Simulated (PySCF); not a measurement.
**Calibrating a computed adiabatic ionisation energy**

These are calculated values, ωB97X-D3(BJ)/ma-def2-SVP in PySCF (grid level 2) at geometries from PBE0-D3(BJ)/def2-SVP. The prefix ma- adds one diffuse s and one diffuse p function on all atoms but H. Zero-point energies come from unscaled GFN2-xTB harmonic frequencies. These were taken at the GFN2-xTB minima.

| molecule | computed / eV | measured / eV |
| --- | --- | --- |
| dimethylphenylphosphine, `CP(C)c1ccccc1` (C8H11P) | 7.48 | 7.70 |
| `CC(C)Sc1ccccc1` (C9H12S) | 7.92 | 7.90 |
| `CC(C)(C)c1ccc(O)cc1` (C10H14O) | 7.94 | ? |
| dibenzothiophene, `c1ccc2c(c1)sc1ccccc12` (C12H8S) | 8.01 | 7.90 |
| 9-fluorenone, `O=C1c2ccccc2-c2ccccc21` (C13H8O) | 8.33 | 8.36 |
| phthalic anhydride, `O=C1OC(=O)c2ccccc21` (C8H4O3) | 10.24 | 10.10 |

Question: Fit a straight line to the complete rows and predict the measured value of 4-tert-butylphenol, `CC(C)(C)c1ccc(O)cc1` (C10H14O).

Answer: measured = 0.741 + 0.9113·computed (5 points, rms 0.09 eV, correlation 0.994). At 7.94 this gives 7.98 eV; the measured value is 7.80 eV, so the fit is off by 0.18.

Measured values: NIST Chemistry WebBook, evaluated or the median of agreeing entries.

(4-tert-butylphenol) Structures, frequencies and single points took 15 min of wall time on 1 thread of Arm Neoverse V2 (shared host), launched as `OMP_NUM_THREADS=1 python redox_run.py task.json out`.
